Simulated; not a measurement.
Problem. The mean radii <r> (bohr) of the occupied orbitals of an atom or ion are listed with their occupations. Calculated with a radial shooting solver on a logarithmic mesh with Libxc functionals: scalar-relativistic Kohn-Sham, r2SCAN, spin-polarised, spherical densities, finite nucleus; meta-GGA in the generalised Kohn-Sham scheme; Fermi nuclear charge, rms radius of each element as measured or else 0.836 A^(1/3) + 0.57 fm.

| orbital | occ. | <r> |
|---|---|---|
| 1s up | 1 | 0.01554 |
| 1s down | 1 | 0.01553 |
| 2s up | 1 | 0.06485 |
| 2s down | 1 | 0.06480 |
| 2p up | 3 | 0.05906 |
| 2p down | 3 | 0.05901 |
| 3s up | 1 | 0.1592 |
| 3s down | 1 | 0.1594 |
| 3p up | 3 | 0.1589 |
| 3p down | 1 | 0.1591 |
| 3d up | 2 | 0.1415 |
| 4f up | 2 | 0.2620 |

Name the element and its charge. Open shells, if any, are filled with parallel spins first.

Solution. Z = 84, polonium, charge +64: Po64+ in [Ne] 3s2 3p4 3d2 4f2. The 1s radius gives Z: for a bare nucleus <r> = (2 gamma + 1)/(2Z) with gamma = sqrt(1 - (Z/c)^2), 0.01536 bohr for Z = 84, and screening makes it slightly larger (0.01554 here). The occupations add up to 20, and the charge is Z minus that.

Timing: the run behind this took 0.18 s of wall time on one thread (processor not recorded).
